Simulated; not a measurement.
Reactions of CH5ClSn (`Cl[CH2][SnH3]`).

Isolated molecules relaxed with PBE0-D4/def2-TZVP; ΔE leaves out vibrations. CCSD(T)/CBS adds triple-zeta CCSD(T) − MP2 to the extrapolated MP2 energy (def2 sets, frozen cores). This one scheme is used for every species. Double bonds are as drawn, so ΔE can hold a change between cis and trans. Functionals use def2-TZVPP. Elements past krypton have def2 core potentials. For I, Sn outer-core shells are correlated without core-valence functions, which leaves a few kJ/mol of doubt a bond. One conformer a species, not always the lowest.

```
                                                                                reaction  ωB97X-V (kJ/mol)  MP2/CBS(def2) (kJ/mol)  r2SCAN-D4 (kJ/mol)
                                   `Cl[CH2][SnH3]` + `F[SiH3]` → `F[SiH2][SnH3]` + `CCl`               -45                     -37                 -50
                                `Cl[CH2][SnH3]` + `CC1=CC1` → `CC1=C[CH]1[SnH3]` + `CCl`                -1                      -6                  -3
`Cl[CH2][SnH3]` + `[SiH3]/N=C\[SiH2][SiH3]` → `[SiH3]/N=[CH]\[SnH3]` + `[SiH3][SiH2]CCl`                -6                      -5                  -7
                                   `Cl[CH2][SnH3]` + silanol → `[SiH3][O][SnH3]` + `CCl`               -65                     -60                 -63
                       `Cl[CH2][SnH3]` + `BC1(C)C=N1` → `[CH3][SnH2][CH2]Cl` + `BC1C=N1`               -19                     -30                 -21
                                            `Cl[CH2][SnH3]` + H–F → `F[CH2][SnH3]` + HCl                30                      56                  31
                                                `Cl[CH2][SnH3]` + HI → `ClCI` + `[SnH4]`                31                      31                  28
                                         `Cl[CH2][SnH3]` + `OCF` → `FC[O][SnH3]` + `CCl`               -54                     -48                 -54
                                        `Cl[CH2][SnH3]` + `CCN` → `CC[NH][SnH3]` + `CCl`               -17                     -18                 -16
```

(1) Give the CCSD(T)/CBS values in the same order. (Best estimate.)

Largest T1 diagnostic: 0.015, for `[SiH3]/N=[CH]\[SnH3]`.

## Answers

(1) Computed: -41, -3, -5, -62, -27, 44, 33, -50, -17 kJ/mol.

Wall times of runs on species here (2 to 14 atoms): PBE0-D4/def2-TZVPP single point (24 runs), 0.15 to 4.5 s each on 2 to 4 threads, plus one NVIDIA H100 GPU for one of the runs; wB97X-V/def2-TZVPP single point (24 runs), 0.4 to 11 s each on 2 to 4 threads, plus one NVIDIA H100 GPU for one of the runs; PBE0-D4/def2-TZVP relaxation (24 runs), 0.65 to 84 s each on 2 to 4 threads, plus one NVIDIA H100 GPU for one of the runs; PBE0-D4/def2-TZVP vibrational analysis (19 runs), 1.2 s to 3.5 min each on 2 to 4 threads. They ran on various AMD EPYC, Arm Neoverse and Intel Xeon processors (where recorded). Some hosts and some GPUs were shared with other jobs. The program was a development build.
